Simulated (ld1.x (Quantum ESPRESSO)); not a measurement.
## Cutoff test, plutonium (Pu), TM semilocal

Pu, norm-conserving Troullier–Martins (semilocal form), made with ld1.x (Quantum ESPRESSO) 7.5 (LDA (PZ), scalar-relativistic). Core [Xe] 4f14 5d10 6s2, reference 5f6 6p6 6d0 7s2 7p0. Waves: 7s (bound): rc 2.50 bohr; 6d (bound, empty): rc 2.50 bohr; 5f (bound): rc 1.65 bohr; 6p (bound): rc 1.60 bohr. Local part: the p channel. Core correction: none.

The pseudo-atom Hamiltonian at the reference potential is diagonalised in spherical Bessel functions j_l(qr) that vanish at 20 bohr, with q² up to the cutoff. All-electron valence levels (Ry): 7s -0.2971, 6d -0.1095, 5f -0.1562, 6p -1.6564, 7p -0.0755.

Q: How do the lowest levels (Ry) of each channel move with the cutoff, and are there ghosts?

A:

| cutoff (Ry) | s #1 | d #1 | d #2 | f #1 | p #1 | p #2 | Σ f·Δε (mRy) |
| --- | --- | --- | --- | --- | --- | --- | --- |
| 8 | -0.2811 | -0.1056 | 0.0570 | 0.0833 | -1.5471 | -0.0690 | 2124.9 |
| 12 | -0.2948 | -0.1092 | 0.0566 | 0.0833 | -1.5572 | -0.0695 | 2036.7 |
| 18 | -0.2958 | -0.1093 | 0.0566 | 0.0833 | -1.6162 | -0.0727 | 1680.4 |
| 25 | -0.2959 | -0.1095 | 0.0566 | 0.0832 | -1.6493 | -0.0751 | 1481.1 |
| 35 | -0.2967 | -0.1095 | 0.0566 | 0.0831 | -1.6524 | -0.0754 | 1460.5 |
| 50 | -0.2969 | -0.1095 | 0.0566 | 0.0804 | -1.6553 | -0.0756 | 1426.7 |
| 60 | -0.2971 | -0.1095 | 0.0566 | -0.0263 | -1.6562 | -0.0756 | 780.9 |
| 80 | -0.2971 | -0.1095 | 0.0566 | -0.1407 | -1.6563 | -0.0756 | 93.2 |
| 100 | -0.2971 | -0.1095 | 0.0566 | -0.1553 | -1.6564 | -0.0756 | 5.4 |
| 120 | -0.2971 | -0.1095 | 0.0566 | -0.1561 | -1.6564 | -0.0756 | 0.6 |
| 160 | -0.2971 | -0.1095 | 0.0566 | -0.1561 | -1.6564 | -0.0756 | 0.2 |
| 400 | -0.2971 | -0.1095 | 0.0566 | -0.1562 | -1.6564 | -0.0756 | 0.0 |

Result: no extra level below or beside the all-electron valence levels (s, d, f, p tested); the semilocal form is local in each channel, so this says nothing of the separable form that plane-wave codes build from it; 10 mRy is reached at 100 Ry and 1 mRy at 120 Ry.

1 of 9 tests not solved or not reliable.

Time and hardware: the run behind this needed 3.4 s (wall time) on one thread (processor not recorded).
